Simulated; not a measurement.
Polarisabilities and homonuclear dispersion coefficients (atomic units). Code: a radial shooting solver on a logarithmic mesh with Libxc functionals. Model: non-relativistic Kohn-Sham, PBE, spin-polarised, spherical densities, point nucleus; open shells are filled with parallel spins first (spin-orbit coupling, left out, can overturn this in heavy ions). Response by self-consistent Sternheimer equations with the Hartree and adiabatic LDA kernel. For heavy and open-shell atoms this level of theory can miss by tens of per cent. "Uncoupled" leaves out the induced potential. Quadrupole and octupole values are given only where no p, d or f shell is open. The Sternheimer factor gamma scales a distant field gradient at the nucleus by 1 - gamma.

[
 {"species": "Ga", "configuration": "[Ar] 3d10 4s2 4p1", "alpha1 (bohr^3)": "63.96", "alpha1, uncoupled": "85.72", "alpha2 (bohr^5)": "-", "alpha3 (bohr^7)": "-", "C6": "534.1", "C8": "-", "Sternheimer gamma": "-", "recommended alpha1": "50 +/- 3"},
 {"species": "Sn+", "configuration": "[Kr] 4d10 5s2 5p1", "alpha1 (bohr^3)": "28.97", "alpha1, uncoupled": "50.30", "alpha2 (bohr^5)": "-", "alpha3 (bohr^7)": "-", "C6": "227.0", "C8": "-", "Sternheimer gamma": "-", "recommended alpha1": "-"},
 {"species": "K", "configuration": "[Ar] 4s1", "alpha1 (bohr^3)": "286.7", "alpha1, uncoupled": "331.5", "alpha2 (bohr^5)": "6762", "alpha3 (bohr^7)": "232700", "C6": "3806", "C8": "525600", "Sternheimer gamma": "-6.12", "recommended alpha1": "289.7 +/- 0.3"},
 {"species": "B+", "configuration": "[He] 2s2", "alpha1 (bohr^3)": "10.54", "alpha1, uncoupled": "19.60", "alpha2 (bohr^5)": "29.23", "alpha3 (bohr^7)": "181.1", "C6": "28.43", "C8": "532.4", "Sternheimer gamma": "0.585", "recommended alpha1": "-"},
 {"species": "Br+", "configuration": "[Ar] 3d10 4s2 4p4", "alpha1 (bohr^3)": "12.77", "alpha1, uncoupled": "19.94", "alpha2 (bohr^5)": "-", "alpha3 (bohr^7)": "-", "C6": "79.67", "C8": "-", "Sternheimer gamma": "-", "recommended alpha1": "-"},
 {"species": "Ti", "configuration": "[Ar] 3d2 4s2", "alpha1 (bohr^3)": "101.4", "alpha1, uncoupled": "193.8", "alpha2 (bohr^5)": "-", "alpha3 (bohr^7)": "-", "C6": "1163", "C8": "-", "Sternheimer gamma": "-", "recommended alpha1": "87 +/- 10"},
 {"species": "Mg", "configuration": "[Ne] 3s2", "alpha1 (bohr^3)": "72.69", "alpha1, uncoupled": "124.6", "alpha2 (bohr^5)": "901.4", "alpha3 (bohr^7)": "17770", "C6": "640.0", "C8": "45680", "Sternheimer gamma": "-0.128", "recommended alpha1": "71.2 +/- 0.4"}
]

Recommended values: Schwerdtfeger and Nagle, table of static dipole polarisabilities (2023 update), measured or computed.

Beside tabulated values, note that relativity, absent from the non-relativistic runs, is large for the heavy elements.

Timing: 7 timed runs behind this needed 0.31 to 7.5 s of wall time each (median 1.4 s), on one thread (processor not recorded).
